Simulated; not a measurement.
Values are calculated unless marked as measured or tabulated.
I4+, 49 electrons, occupied as [Kr] 4d10 5s2 5p1 (the NIST ground configuration). Level of theory: Dirac Kohn-Sham, PBE, spin-unpolarised, spherical densities, finite nucleus; open shells are shared between the two j in proportion to 2j + 1; Fermi nuclear charge, rms radius 4.75 fm (a radial shooting solver on a logarithmic mesh with Libxc functionals).

Normalised radial functions P(r) = r R(r) (large component), r in bohr:

| r | 5d5/2 |
|---|---|
| 0.002609 | 0.0000 |
| 0.003014 | 0.0000 |
| 0.00348 | 0.0000 |
| 0.004019 | 0.0000 |
| 0.004642 | 0.0001 |
| 0.005361 | 0.0001 |
| 0.006191 | 0.0002 |
| 0.00715 | 0.0002 |
| 0.008258 | 0.0004 |
| 0.009537 | 0.0005 |
| 0.01101 | 0.0008 |
| 0.01272 | 0.0012 |
| 0.01481 | 0.0018 |
| 0.0171 | 0.0027 |
| 0.01975 | 0.0039 |
| 0.02281 | 0.0057 |
| 0.02634 | 0.0082 |
| 0.03042 | 0.0118 |
| 0.03513 | 0.0167 |
| 0.04057 | 0.0234 |
| 0.04686 | 0.0324 |
| 0.05412 | 0.0442 |
| 0.0625 | 0.0593 |
| 0.07218 | 0.0780 |
| 0.08336 | 0.1001 |
| 0.09704 | 0.1268 |
| 0.1121 | 0.1535 |
| 0.1294 | 0.1793 |
| 0.1495 | 0.2004 |
| 0.1726 | 0.2121 |
| 0.1994 | 0.2093 |
| 0.2302 | 0.1867 |
| 0.2659 | 0.1409 |
| 0.3071 | 0.0714 |
| 0.3546 | -0.0180 |
| 0.4096 | -0.1186 |
| 0.473 | -0.2168 |
| 0.5463 | -0.2964 |
| 0.636 | -0.3418 |
| 0.7345 | -0.3343 |
| 0.8482 | -0.2719 |
| 0.9796 | -0.1573 |
| 1.131 | -0.0013 |
| 1.307 | 0.1792 |
| 1.509 | 0.3630 |
| 1.743 | 0.5262 |
| 2.012 | 0.6446 |
| 2.324 | 0.6986 |
| 2.684 | 0.6811 |
| 3.1 | 0.5996 |
| 3.609 | 0.4654 |
| 4.168 | 0.3222 |
| 4.813 | 0.1942 |
| 5.559 | 0.1004 |
| 6.42 | 0.0438 |
| 7.414 | 0.0157 |
| 8.562 | 0.0045 |

5d5/2 (empty): eigenvalue -27.763 eV, 2 radial nodes at r = 0.345, 1.13 bohr, <r> = 2.68 bohr, 90 % of the charge inside 3.88 bohr.

Cost: the calculation behind this needed 0.14 s on one thread of Arm Neoverse V2. The host was shared with other jobs.
